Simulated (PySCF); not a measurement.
def2 core potentials replace the inner electrons of Te. The geometry has C5v symmetry (within 0.05 Å) and had no frequency check at the DFT level, so a distortion to lower symmetry isn't ruled out.

B3LYP has the VWN-RPA correlation part, as in Gaussian. Delta-SCF ions had no search for a lower state. 

**TeB11H11 (charge 0, multiplicity 1)**

These are PySCF 2.14.0 with B3LYP-D3(BJ)/def2-SVPD // PBE0-D3(BJ)/def2-SVP values and carry that method's errors.

```
Property                                                  Value
--------------------------------------  -----------------------
HOMO                                                   -8.67 eV
dipole moment                                            5.60 D
LUMO                                                   -2.64 eV
HOMO–LUMO gap                                           6.04 eV
vertical ionisation energy (Delta-SCF)                 10.36 eV
vertical electron affinity (Delta-SCF)                  1.02 eV
total energy                                       -548.1319 Ha
cost                                    roughly 30 core-minutes
```

Bonds (Å): Te1–B2 2.301, Te1–B5 2.301, Te1–B6 2.301, Te1–B7 2.301, Te1–B12 2.301, B2–B5 1.928, B2–B6 1.928, B2–B10 1.759, B2–B11 1.759, B2–H13 1.200, B3–B4 1.790, B3–B7 1.759, B3–B8 1.780, B3–B9 1.790, B3–B12 1.759, B3–H14 1.201, B4–B6 1.760, B4–B7 1.760, B4–B8 1.780, B4–B11 1.790, B4–H15 1.201, B5–B9 1.760, B5–B10 1.760, B5–B12 1.928, B5–H16 1.200, B6–B7 1.928, B6–B11 1.760, B6–H17 1.200, B7–B12 1.928, B7–H18 1.200, B8–B9 1.780, B8–B10 1.780, B8–B11 1.780, B8–H19 1.200, B9–B10 1.790, B9–B12 1.760, B9–H20 1.201, B10–B11 1.790, B10–H21 1.201, B11–H22 1.201, B12–H23 1.200. Bond angles (°): B2–Te1–B5 49.5, B2–Te1–B6 49.5, B2–Te1–B7 85.3, B2–Te1–B12 85.3, B5–Te1–B6 85.4, B5–Te1–B7 85.3, B5–Te1–B12 49.5, B6–Te1–B7 49.5, B6–Te1–B12 85.3, B7–Te1–B12 49.5, Te1–B2–B5 65.2, Te1–B2–B6 65.2, Te1–B2–B10 114.6, Te1–B2–B11 114.6, Te1–B2–H13 108.3, B5–B2–B6 108.0, B5–B2–B10 56.8, B5–B2–B11 106.0, B5–B2–H13 121.5, B6–B2–B10 106.0, B6–B2–B11 56.8, B6–B2–H13 121.5, B10–B2–B11 61.2, B10–B2–H13 125.8, B11–B2–H13 125.8, B4–B3–B7 59.4, B4–B3–B8 59.8, B4–B3–B9 108.0, B4–B3–B12 112.2, B4–B3–H14 122.1, B7–B3–B8 109.5, B7–B3–B9 112.2, B7–B3–B12 66.4, B7–B3–H14 117.0, B8–B3–B9 59.8, B8–B3–B12 109.5, B8–B3–H14 123.6, B9–B3–B12 59.4, B9–B3–H14 122.1, B12–B3–H14 117.0, B3–B4–B6 112.2, B3–B4–B7 59.4, B3–B4–B8 59.8, B3–B4–B11 108.0, B3–B4–H15 122.1, B6–B4–B7 66.4, B6–B4–B8 109.5, B6–B4–B11 59.4, B6–B4–H15 117.0, B7–B4–B8 109.5, B7–B4–B11 112.2, B7–B4–H15 117.0, B8–B4–B11 59.8, B8–B4–H15 123.6, B11–B4–H15 122.1, Te1–B5–B2 65.2, Te1–B5–B9 114.6, Te1–B5–B10 114.6, Te1–B5–B12 65.2, Te1–B5–H16 108.3, B2–B5–B9 106.0, B2–B5–B10 56.8, B2–B5–B12 108.0, B2–B5–H16 121.5, B9–B5–B10 61.1, B9–B5–B12 56.8, B9–B5–H16 125.8, B10–B5–B12 106.0, B10–B5–H16 125.8, B12–B5–H16 121.5, Te1–B6–B2 65.2, Te1–B6–B4 114.6, Te1–B6–B7 65.2, Te1–B6–B11 114.6, Te1–B6–H17 108.3, B2–B6–B4 106.0, B2–B6–B7 108.0, B2–B6–B11 56.8, B2–B6–H17 121.5, B4–B6–B7 56.8, B4–B6–B11 61.1, B4–B6–H17 125.8, B7–B6–B11 106.0, B7–B6–H17 121.5, B11–B6–H17 125.8, Te1–B7–B3 114.6, Te1–B7–B4 114.6, Te1–B7–B6 65.2, Te1–B7–B12 65.2, Te1–B7–H18 108.3, B3–B7–B4 61.1, B3–B7–B6 106.0, B3–B7–B12 56.8, B3–B7–H18 125.8, B4–B7–B6 56.8, B4–B7–B12 106.0, B4–B7–H18 125.8, B6–B7–B12 108.0, B6–B7–H18 121.5, B12–B7–H18 121.5, B3–B8–B4 60.4, B3–B8–B9 60.4, B3–B8–B10 108.9, B3–B8–B11 108.9, B3–B8–H19 121.2, B4–B8–B9 108.9, B4–B8–B10 108.9, B4–B8–B11 60.4, B4–B8–H19 121.2, B9–B8–B10 60.4, B9–B8–B11 108.9, B9–B8–H19 121.2, B10–B8–B11 60.4, B10–B8–H19 121.2, B11–B8–H19 121.2, B3–B9–B5 112.2, B3–B9–B8 59.8, B3–B9–B10 108.0, B3–B9–B12 59.4, B3–B9–H20 122.1, B5–B9–B8 109.5, B5–B9–B10 59.4, B5–B9–B12 66.4, B5–B9–H20 117.0, B8–B9–B10 59.8, B8–B9–B12 109.5, B8–B9–H20 123.6, B10–B9–B12 112.2, B10–B9–H20 122.1, B12–B9–H20 117.0, B2–B10–B5 66.5, B2–B10–B8 109.5, B2–B10–B9 112.2, B2–B10–B11 59.4, B2–B10–H21 117.0, B5–B10–B8 109.5, B5–B10–B9 59.4, B5–B10–B11 112.2, B5–B10–H21 117.0, B8–B10–B9 59.8, B8–B10–B11 59.8, B8–B10–H21 123.6, B9–B10–B11 108.0, B9–B10–H21 122.1, B11–B10–H21 122.1, B2–B11–B4 112.2, B2–B11–B6 66.5, B2–B11–B8 109.5, B2–B11–B10 59.4, B2–B11–H22 117.0, B4–B11–B6 59.4, B4–B11–B8 59.8, B4–B11–B10 108.0, B4–B11–H22 122.1, B6–B11–B8 109.5, B6–B11–B10 112.2, B6–B11–H22 117.0, B8–B11–B10 59.8, B8–B11–H22 123.6, B10–B11–H22 122.1, Te1–B12–B3 114.6, Te1–B12–B5 65.2, Te1–B12–B7 65.2, Te1–B12–B9 114.6, Te1–B12–H23 108.3, B3–B12–B5 106.0, B3–B12–B7 56.8, B3–B12–B9 61.1, B3–B12–H23 125.8, B5–B12–B7 108.0, B5–B12–B9 56.8, B5–B12–H23 121.5, B7–B12–B9 106.0, B7–B12–H23 121.5, B9–B12–H23 125.8.
